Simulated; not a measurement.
Values are calculated unless marked as measured or tabulated.
Species: Rg. Configuration: [Rn] 5f14 6d10 7s1 (a chosen configuration; the ground configuration is not known).

Code: a radial shooting solver on a logarithmic mesh with Libxc functionals. Model: non-relativistic Kohn-Sham, exchange-only PBE, spin-polarised, spherical densities, point nucleus; open shells are filled with parallel spins first (spin-orbit coupling, left out, can overturn this in heavy ions); relativity is left out, which matters for an element this heavy.

Energy parts (hartree):
| part | energy |
|---|---|
| total | -40074.2255 |
| kinetic | 40074.2255 |
| electron-nucleus | -95027.5530 |
| Hartree | 15463.8723 |
| exchange | -584.7703 |

Orbitals (lengths in bohr, moments of r in powers of bohr; r(90%) holds 90 % of the orbital's charge):
| orbital | occ. | eigenvalue (hartree) | r(90%) |
|---|---|---|---|
| 1s up | 1 | -5451.710 | 0.0242 |
| 1s down | 1 | -5451.710 | 0.0242 |
| 2s up | 1 | -982.2997 | 0.0865 |
| 2s down | 1 | -982.2998 | 0.0865 |
| 2p up | 3 | -956.2543 | 0.0766 |
| 2p down | 3 | -956.2543 | 0.0766 |
| 3s up | 1 | -263.5955 | 0.202 |
| 3s down | 1 | -263.5955 | 0.202 |
| 3p up | 3 | -250.3122 | 0.194 |
| 3p down | 3 | -250.3122 | 0.194 |
| 3d up | 5 | -225.4742 | 0.173 |
| 3d down | 5 | -225.4742 | 0.173 |
| 4s up | 1 | -73.70083 | 0.406 |
| 4s down | 1 | -73.70075 | 0.406 |
| 4p up | 3 | -67.16582 | 0.406 |
| 4p down | 3 | -67.16575 | 0.406 |
| 4d up | 5 | -54.87738 | 0.403 |
| 4d down | 5 | -54.87734 | 0.403 |
| 4f up | 7 | -37.55839 | 0.383 |
| 4f down | 7 | -37.55836 | 0.383 |
| 5s up | 1 | -17.61811 | 0.787 |
| 5s down | 1 | -17.61801 | 0.787 |
| 5p up | 3 | -14.77044 | 0.812 |
| 5p down | 3 | -14.77031 | 0.812 |
| 5d up | 5 | -9.59880 | 0.874 |
| 5d down | 5 | -9.59863 | 0.874 |
| 5f up | 7 | -3.00807 | 1.05 |
| 5f down | 7 | -3.00789 | 1.05 |
| 6s up | 1 | -2.59013 | 1.68 |
| 6s down | 1 | -2.59049 | 1.68 |
| 6p up | 3 | -1.67087 | 1.86 |
| 6p down | 3 | -1.67065 | 1.86 |
| 6d up | 5 | -0.28376 | 2.78 |
| 6d down | 5 | -0.27662 | 2.72 |
| 7s up | 1 | -0.13143 | 5.78 |
| 7s down | 0 | -0.10329 | 5.75 |

The highest occupied level is 7s up at -3.577 eV. Summed over all electrons, <r^2> = 87.07 bohr^2, which gives a Langevin (diamagnetic) susceptibility term of -69 x 10^-6 cm^3/mol.

Run time: the calculation behind this needed 0.54 s on one thread (processor not recorded).
